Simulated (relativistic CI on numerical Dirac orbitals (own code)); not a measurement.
Rn¹⁹⁺: q coefficients and field-shift factors

Calculated at this level of theory: Dirac-Coulomb-Breit CI, orbitals from a KLI potential per configuration, derivatives by finite differences, unscaled Slater integrals, QED left out (own radial code, finite nucleus).

Configuration list (outside the closed core [Kr] 4d10): 4f14 5s2 5p5, 4f14 5s 5p6, 4f14 5s2 5p4 5d, 4f14 5s 5p5 5d, 4f14 5s2 5p4 5f, 4f13 5s2 5p6. Double excitations out of closed p, d and f shells are left out; levels of such configurations are missing from the list, as are those of other unlisted configurations, and high levels can miss mixing partners.

With x = (α/α₀)² − 1 an excitation energy changes as ω = ω₀ + qx; K = 2q/ω₀ is the relative enhancement. Terms are leading LS components, so labels can repeat. The field-shift factor is F = δν/δ⟨r²⟩ for the transition from the lowest level.

Lowest level 4f14 5s2 5p5 2P°_3/2.

| Level | ω₀ (cm⁻¹) | q (cm⁻¹) | F (GHz/fm²) |
| --- | --- | --- | --- |
| 4f14 5s2 5p5 2P°_1/2 | 319985 | 429800 | -140 |
| 4f14 5s2 5p4 5d 4D_3/2 | 644089 | 23890 | 24.9 |
| 4f14 5s2 5p4 5d 4P_1/2 | 650693 | 57750 | -81 |
| 4f14 5s2 5p4 5d 4D_5/2 | 651684 | 30530 | 24.7 |
| 4f14 5s2 5p4 5d 4F_7/2 | 664987 | 27260 | 25.4 |
| 4f14 5s2 5p4 5d 2P_1/2 | 697001 | 186600 | -339 |
| 4f14 5s2 5p4 5d 2D_3/2 | 700406 | 30570 | 25.2 |
| 4f14 5s2 5p4 5d 2F_7/2 | 702953 | 76030 | 28.7 |
| 4f14 5s2 5p4 5d 4F_9/2 | 706964 | 76620 | 29.9 |
| 4f14 5s2 5p4 5d 2D_5/2 | 763496 | 80770 | 29.5 |
| 4f14 5s2 5p4 5d 2D_3/2 | 785145 | 96870 | 21.3 |
| 4f14 5s2 5p4 5d 2D_5/2 | 800212 | 107400 | 17 |
| 4f14 5s 5p6 2S_1/2 | 817449 | 383500 | -846 |
| 4f14 5s2 5p4 5d 4D_1/2 | 943813 | 455100 | -116 |
| 4f14 5s2 5p4 5d 4D_3/2 | 963981 | 456900 | -113 |
| 4f14 5s2 5p4 5d 4F_5/2 | 984555 | 450900 | -112 |
| 4f14 5s2 5p4 5d 2G_7/2 | 989782 | 453700 | -113 |
| 4f14 5s2 5p4 5d 4D_7/2 | 1012511 | 507900 | -109 |
| 4f14 5s2 5p4 5d 2P_3/2 | 1029703 | 508800 | -110 |
| 4f14 5s2 5p4 5d 2F_5/2 | 1038242 | 508100 | -109 |
| 4f14 5s2 5p4 5d 2G_9/2 | 1040184 | 507400 | -109 |
| 4f14 5s2 5p4 5d 2D_5/2 | 1052414 | 503400 | -108 |
| 4f14 5s2 5p4 5d 2P_3/2 | 1065123 | 434000 | -101 |

At this charge energies of transitions that change n are usually good to better than 1 %, and those within a shell (Δn = 0) to a few per cent.

(1) Which transition from the lowest level has the largest |K|?

Results:

(1) 4f14 5s2 5p5 2P°_1/2 at 319985 cm⁻¹, K = 2.69.
